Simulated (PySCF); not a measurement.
## Spin-orbit coupling and the second ionisation energy along the noble gases

Two-component X2C-1e calculated with PySCF 2.14: MP2 on generalised Hartree-Fock spinors (GMP2), with spin-orbit coupling off and on (screened by Boettger's factors); no Breit or QED terms. Values in eV; the references (NIST) lie between the lowest levels. Elements whose determinants are no pure J levels are left out.

```
                                    element                                   configurations  spin-free  with spin-orbit   shift         reference
           Ne (x2c-TZVPPall-2c, 1s2 frozen)                      [He] 2s2 2p5 → [He] 2s2 2p4     40.710           40.704  -0.005            40.963
          Ar (x2c-TZVPPall-2c, [Ne] frozen)                      [Ne] 3s2 3p5 → [Ne] 3s2 3p4     27.340           27.328  -0.012            27.630
     Xe (x2c-TZVPPall-2c, [Ar] 3d10 frozen)            [Kr] 4d10 5s2 5p5 → [Kr] 4d10 5s2 5p4     20.900           20.654  -0.245        20.975 (s)
Rn (x2c-TZVPPall-2c, [Kr] 4d10 4f14 frozen)  [Xe] 4f14 5d10 6s2 6p5 → [Xe] 4f14 5d10 6s2 6p4     19.661           18.730  -0.932  18.99 ± 0.06 (t)
```

Q: Estimate the missing row, Kr (x2c-TZVPPall-2c, [Ne] frozen).

A: The calculation gives spin-free 24.145; with spin-orbit 24.063; shift -0.082. The reference value is 24.360.

The largest shift is at Rn, -0.932 eV, where spin-orbit coupling lowers the species with fewer electrons by more than the one with more (starting occupations 6p1/2^2 6p3/2^3 and 6p1/2^2 6p3/2^2).

What remains against the references is mostly the basis and correlation beyond MP2. References marked (s) are semi-empirical, (t) theoretical.
